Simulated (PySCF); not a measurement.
Zr(C5H4Me)(NH2)3, C₆H₁₃N₃Zr (singlet state).
Structure used (PBE0-D3(BJ)/def2-SVP), in Å, numbered top down from 1:
```
atom  x, y, z in Å
Zr1   -0.146    0.394   -0.894
C2     0.280   -0.720    1.369
C3     0.806   -2.118    1.429
C4     1.046    0.471    1.350
C5     0.159    1.580    1.333
C6    -1.161    1.079    1.350
C7    -1.089   -0.334    1.353
H8     0.182   -2.805    0.839
H9     0.823   -2.486    2.468
H10    1.832   -2.178    1.039
H11    2.135    0.525    1.353
H12    0.450    2.631    1.310
H13   -2.075    1.672    1.331
H14   -1.939   -1.017    1.358
N15    1.704    0.483   -1.776
H16    2.589    0.077   -1.482
H17    1.889    1.104   -2.561
N18   -1.203    1.935   -1.736
H19   -1.817    1.786   -2.535
H20   -1.348    2.883   -1.400
N21   -0.974   -1.309   -1.684
H22   -0.546   -1.776   -2.481
H23   -1.741   -1.888   -1.353
```

Level of theory: PySCF, TDDFT wB97X-D/def2-SVPD, vertical, gas phase, core orbitals frozen in the response, def2 core potentials past Kr. Spin–orbit coupling is left out.

Transition dipole moments from the ground state, in atomic units and in the frame of the coordinates above (overall signs are arbitrary), for the states with f of 0.002 or more among the lowest 7:

| state | E (eV) | μx | μy | μz |
| --- | --- | --- | --- | --- |
| S1 | 5.547 | 0.052 | 0.046 | -0.199 |
| S2 | 5.582 | 0.008 | -0.121 | 0.184 |
| S3 | 5.587 | 0.117 | -0.077 | -0.027 |
| S4 | 5.651 | 0.052 | -0.066 | 0.465 |
| S5 | 5.777 | 0.088 | -0.122 | 0.039 |
| S6 | 5.807 | -0.138 | -0.089 | -0.031 |
| S7 | 5.849 | 0.098 | 0.078 | 0.084 |

Task: What oscillator strength does each state have?

Result: f = (2/3) ΔE |μ|² with ΔE in hartree (27.2114 eV).

```json
{"state": "S1", "|μ|² (au)": "0.045", "|μ| (D)": "0.54", "f": "0.006"}
{"state": "S2", "|μ|² (au)": "0.048", "|μ| (D)": "0.56", "f": "0.007"}
{"state": "S3", "|μ|² (au)": "0.020", "|μ| (D)": "0.36", "f": "0.003"}
{"state": "S4", "|μ|² (au)": "0.223", "|μ| (D)": "1.20", "f": "0.031"}
{"state": "S5", "|μ|² (au)": "0.024", "|μ| (D)": "0.40", "f": "0.003"}
{"state": "S6", "|μ|² (au)": "0.028", "|μ| (D)": "0.43", "f": "0.004"}
{"state": "S7", "|μ|² (au)": "0.023", "|μ| (D)": "0.38", "f": "0.003"}
```

Task: Which bond between heavy atoms lies closest to the direction of the S4 transition dipole?

Result: Zr1–C2, at 18° from it; next Zr1–C4 at 24°.

Task: How is the summed strength of these states shared among x, y and z?

Result: (2/3) Σ ΔE μα² gives 0.008 for x, 0.008 for y and 0.041 for z, 0.057 in all.

The run took 7.9 min wall (with the writing of density and orbital grids) on Intel Xeon at 2.50 GHz, one thread, no GPU, shared host with 64 logical CPUs at a one-minute load of 55, and the process peaked at 1.8 GiB of memory.
